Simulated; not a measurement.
Neutral caesium, 55 electrons, occupied as [Xe] 6s0.75 5d0.25 (fractional occupations, a model configuration). All-electron calculation, Dirac Kohn-Sham, PBEsol, spin-unpolarised, spherical densities, finite nucleus; open shells are shared between the two j in proportion to 2j + 1; Fermi nuclear charge, rms radius 4.8041 fm. Program: a radial shooting solver on a logarithmic mesh with Libxc functionals.

Normalised radial functions P(r) = r R(r) (large component), r in bohr:

r	5s1/2	5p3/2	5d3/2
0.002839	0.0655	0.0025	0.0000
0.003941	0.0826	0.0046	0.0000
0.005428	0.1008	0.0082	0.0001
0.007535	0.1183	0.0147	0.0002
0.01038	0.1298	0.0255	0.0004
0.0144	0.1280	0.0433	0.0009
0.01984	0.1027	0.0694	0.0020
0.02754	0.0428	0.1055	0.0045
0.03823	-0.0521	0.1456	0.0097
0.05264	-0.1552	0.1723	0.0194
0.07308	-0.2124	0.1557	0.0360
0.1006	-0.1463	0.0651	0.0583
0.1397	0.0659	-0.0987	0.0799
0.1924	0.2813	-0.2388	0.0822
0.2671	0.2521	-0.2048	0.0434
0.3708	-0.1170	0.0681	-0.0387
0.5106	-0.4535	0.3535	-0.1181
0.7088	-0.2737	0.3069	-0.1270
0.9761	0.3539	-0.1316	-0.0323
1.355	0.8451	-0.6242	0.1286
1.866	0.8064	-0.7845	0.2748
2.59	0.4403	-0.5880	0.3595
3.596	0.1384	-0.2814	0.3741
4.952	0.0244	-0.0880	0.3554
6.874	0.0019	-0.0157	0.3126
9.467	0.0001	-0.0014	0.2261
13.14	0.0000	0.0000	0.1282
18.1	0.0000	0.0000	0.0548
25.12	0.0000	0.0000	0.0152

5s1/2: eigenvalue -26.760 eV, 4 radial nodes at r = 0.0323, 0.128, 0.340, 0.825 bohr, <r> = 1.74 bohr, 90 % of the charge inside 2.52 bohr. 5p3/2: eigenvalue -13.052 eV, 3 radial nodes at r = 0.116, 0.347, 0.901 bohr, <r> = 2.12 bohr, 90 % of the charge inside 3.14 bohr. 5d3/2: eigenvalue -0.432 eV, 2 radial nodes at r = 0.322, 1.05 bohr, <r> = 6.24 bohr, 90 % of the charge inside 11.0 bohr.

The run behind this took 0.15 s of wall time on one thread (processor not recorded).
